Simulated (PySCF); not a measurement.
Bonds (- single, = double, # triple, : aromatic): F1-Si2 1.630 Å, Si2-C3 1.858 Å, C3-Ge4 1.963 Å. Si2 carries H5, H6; C3 carries H7, H8; Ge4 carries H9, H10, H11.

Geometry: PBE0-D3(BJ)/def2-SVP; GIAO shifts from PySCF 2.14.0 with density-fitted response routines, gas phase, non-relativistic, averaged over equivalent atoms.

At PBE0/pcSseg-1 (134 basis functions, 11 s wall time on 1 thread of an Arm Neoverse V1, shared host):
| atoms | δ (ppm) |
| --- | --- |
| F1 | -202.3 |
| Si2 | 9.3 |
| C3 | -5.8 |
| Ge4 | -240.9 |
| H5/H6 | 5.08 |
| H9/H10/H11 | 3.87 |
| H7/H8 | 0.41 |

References, each an isolated molecule treated in the same way: 19F (σ = 177.25 ppm) vs CFCl3; 29Si (σ = 351.99 ppm) and 13C (σ = 184.41 ppm) and 1H (σ = 31.27 ppm) against TMS; 73Ge (σ = 1330.28 ppm) vs GeMe4.

Problem. Estimate the result of repeating the calculation with PBE/pcSseg-2.

Solution. 
```json
{"atoms": "F1", "δ at PBE/pcSseg-2": "-218.4", "change": "-16.1"}
{"atoms": "Si2", "δ at PBE/pcSseg-2": "6.1", "change": "-3.2"}
{"atoms": "C3", "δ at PBE/pcSseg-2": "-3.4", "change": "+2.4"}
{"atoms": "Ge4", "δ at PBE/pcSseg-2": "-255.1", "change": "-14.2"}
{"atoms": "H5/H6", "δ at PBE/pcSseg-2": "5.35", "change": "+0.27"}
{"atoms": "H9/H10/H11", "δ at PBE/pcSseg-2": "3.98", "change": "+0.11"}
{"atoms": "H7/H8", "δ at PBE/pcSseg-2": "0.62", "change": "+0.21"}
```

Referencing at the same level of theory: 19F (σref 142.93) vs CFCl3; 29Si (σref 323.43) and 13C (σref 179.39) and 1H (σref 31.18) against TMS; 73Ge (σref 1269.89) against GeMe4.

The largest change is at F1 (fluorine bonded to Si). Cost: 276 basis functions, 44 s wall time on 1 thread of an Arm Neoverse V1, shared host.

Relativistic effects, spin–orbit coupling among them, are left out; they matter for Ge and for the light atoms bonded to it. Unscaled 19F shifts against computed CFCl3 carry errors that often reach 10 to 50 ppm.
